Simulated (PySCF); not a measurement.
Several orderings of computed values.

Each SMILES stands for a single optimised conformer of the isolated species, non-relativistic unless stated; the electronic structure was computed with PySCF and density fitting.

Dipoles, sizes and rotational constants follow the conformer. The torsions of the flexible species, by atom-mapped SMILES:
- `[CH:1]#[C:2][CH2:3][C:4](=[O:5])[F:6]`: C2–C3–C4–O5 106°
- `[CH3:1][c:2]1[o:3][cH:4][p:5][c:6]1[C:7]([F:8])([F:9])[F:10]`: P5–C6–C7–F8 121°
- `[cH:1]1[cH:2][cH:3][n:4]([CH:5]2[SiH2:6][CH2:7][SiH2:8]2)[cH:9]1`: C3–N4–C5–Si6 -54°
- `[CH2:1]=[CH:2][P@@H+:3]([PH2:4])[CH2:5][CH3:6]`: C1–C2–P3–P4 110°, C2–P3–C5–C6 -179°, H–P4–P3–C2 -39°, H–P4–P3–C2 55°
- `[CH2:1]=[C:2]([CH3:3])[PH2+:4][CH2:5][PH2:6]`: C1–C2–P4–C5 105°, C2–P4–C5–P6 -63°, H–P6–C5–P4 178°, H–P6–C5–P4 -88°

The conformers of `O=C[C@@H]1CSSC[SiH2]1` aren't listed.

(1) Rank by dipole moment, highest first (B3LYP/def2-SVPD at GFN2-xTB geometries).
A. `C#CCC(=O)F`
B. `Cc1ocpc1C(F)(F)F`
C. `O=C1C=C(F)C1`
D. `O=C1C=C[C@@H]1F`

(2) By how much do the two ends of that ranking differ?

(3) Rank by smallest rotational constant, highest first (GFN2-xTB).
A. `FC1=CC=CO1`
B. `c1ccn(C2[SiH2]C[SiH2]2)c1`
C. `C1[C@@H](C(C=1)=O)F`
D. `C=C[P@@H+](P)CC`

(4) Rank by HOMO energy, highest first (B3LYP/def2-SVPD at GFN2-xTB geometries).
A. `C1SSC[SiH2][C@@H]1C=O`
B. `C#CCC(=O)F`
C. `C1C[PH2+]CCP1`
D. `O=C1C=C(F)C1`

(5) Rank by static isotropic polarisability, lowest first (B3LYP/def2-SVPD at GFN2-xTB geometries).
A. `O=C1C=C(F)C1`
B. `O=C[C@@H]1CSSC[SiH2]1`
C. `C=C(C)[PH2+]CP`
D. `C1C[PH2+]CCP1`

(6) Rank by lowest singlet excitation, lowest first (TDDFT B3LYP/def2-SVPD at GFN2-xTB geometries).
A. `C=C(C)[PH2+]CP`
B. `O=C1C=C[C@@H]1F`
C. `O=C1C=C(F)C1`
D. `Cc1ocpc1C(F)(F)F`

(7) Rank by HOMO–LUMO gap, lowest first (B3LYP/def2-SVPD at GFN2-xTB geometries).
A. `C1C[PH2+]CCP1`
B. `[C@H]1(C(C=C1)=O)F`
C. `C=C(C)[PH2+]CP`
D. `O=C1C=C(F)C1`

(8) Give the two extremes of that set in kcal/mol.

## Answers

(1) D (4.09 D), B (2.98 D), A (2.78 D), C (2.36 D).

(2) By 1.73 D, between `O=C1C=C[C@@H]1F` and `O=C1C=C(F)C1`.

(3) A (2.647 GHz), C (2.544 GHz), D (1.094 GHz), B (0.703 GHz).

(4) A (-6.56 eV), D (-7.40 eV), B (-8.22 eV), C (-10.90 eV).

(5) A (48.5 au), D (85.3 au), C (91.3 au), B (112.8 au).

(6) B (3.75 eV), C (4.16 eV), A (5.12 eV), D (5.29 eV).

(7) B (5.23 eV), D (5.73 eV), C (5.94 eV), A (6.28 eV).

(8) `O=C1C=C[C@@H]1F`: 121 kcal/mol; `C1C[PH2+]CCP1`: 145 kcal/mol.

Timing: 10 timed runs behind this (inputs of 9 to 20 atoms) took 9 s to 3.8 min of wall time each (median 35 s), on one thread of various AMD EPYC, Arm Neoverse and Intel Xeon processors (where recorded). Some hosts were shared with other jobs, which can slow a run.
